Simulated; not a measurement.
An input meant for [nido-7,8-C2B9H12]- (C2H12B9⁻) (charge -1, singlet).

```yaml
crystal:
  periodic: [false, false, false]
  atoms:
    - {symbol: C, position_ang: [-0.291543, -0.913796, 1.248120]}
    - {symbol: B, position_ang: [-1.507321, 0.724392, -0.405367]}
    - {symbol: B, position_ang: [1.382448, 0.736493, -0.153152]}
    - {symbol: B, position_ang: [-0.085766, 1.599206, 0.285753]}
    - {symbol: B, position_ang: [0.655280, 0.510059, 1.454277]}
    - {symbol: B, position_ang: [0.917673, -0.698333, -1.125613]}
    - {symbol: C, position_ang: [-1.014371, 0.453605, 1.128565]}
    - {symbol: B, position_ang: [1.296101, -0.888807, 0.580292]}
    - {symbol: B, position_ang: [-0.841217, -0.690582, -1.413028]}
    - {symbol: B, position_ang: [-0.095766, -1.739284, -0.128088]}
    - {symbol: B, position_ang: [0.019968, 0.873375, -1.332112]}
    - {symbol: H, position_ang: [-0.439433, -1.437935, 2.197321]}
    - {symbol: H, position_ang: [-2.489383, 1.384011, -0.662845]}
    - {symbol: H, position_ang: [2.428513, 1.321342, -0.303428]}
    - {symbol: H, position_ang: [-0.194316, 2.773775, 0.541053]}
    - {symbol: H, position_ang: [1.047599, 0.862004, 2.538177]}
    - {symbol: H, position_ang: [1.614163, -1.122025, -2.020459]}
    - {symbol: H, position_ang: [-1.602966, 0.779403, 1.990112]}
    - {symbol: H, position_ang: [2.220395, -1.476971, 1.088806]}
    - {symbol: H, position_ang: [-1.290122, -1.030476, -2.484670]}
    - {symbol: H, position_ang: [-0.063112, -2.951378, -0.134073]}
    - {symbol: H, position_ang: [0.138448, 1.567759, -2.315877]}
    - {symbol: H, position_ang: [-1.805254, -0.635827, -0.573764]}
basis:
  gaussian: {orbitals: cc-pVDZ}
total_charge: 2
magnetization: {spin_polarized: true, initial_magnetization: 1}
hamiltonian: {xc: {name: PBEsol}, pseudopotentials: {relativity: scalar}}
scf: {omitted_lower_state_checks: [starts]}
```

```sh
$ dft run in.yaml --threads 4 --pin off --events-out ev --progress --plain --max-ram 6963MiB
```

Output, abridged:

```
Functional definition: PBEsol
2442 factors; their error is unknown
mean field evaluation 1: about -8244.9011 eV, gradient 7.9e1 eV
mean field evaluation 2: about -8097.3754 eV, gradient 1.8e2 eV
mean field evaluation 4: about -8239.0832 eV, gradient 7.1e1 eV
mean field evaluation 8: about -8281.3170 eV, gradient 9.0e0 eV
mean field evaluation 16: about -8282.0971 eV, gradient 3.9e-1 eV
mean field evaluation 32: about -8281.9358 eV, gradient 2.7e-3 eV
mean field -8281.93576404 eV, -304.3555256308 hartree, gradient 6.9e-6 eV, S^2 0.752842; 0 other end points of the search recorded, 0 dependent functions left out
reference -8281.93581172 eV, -304.3555273831 hartree; 34, 33 occupied and 180, 181 virtual orbitals, 2442 factors
Total energy: -8281.93581172 eV, -304.3555273831 hartree
Relativity: scalar
Checks for a lower state left out: starts
```

In this input the charge is far from what the species holds (2 typed, -1 meant). The run converged. The result belongs to that input, not to the species as meant.

The run behind this (23 atoms in its input) took 19 s on 4 threads of Arm Neoverse N1. The host was shared, and the program was a development build.
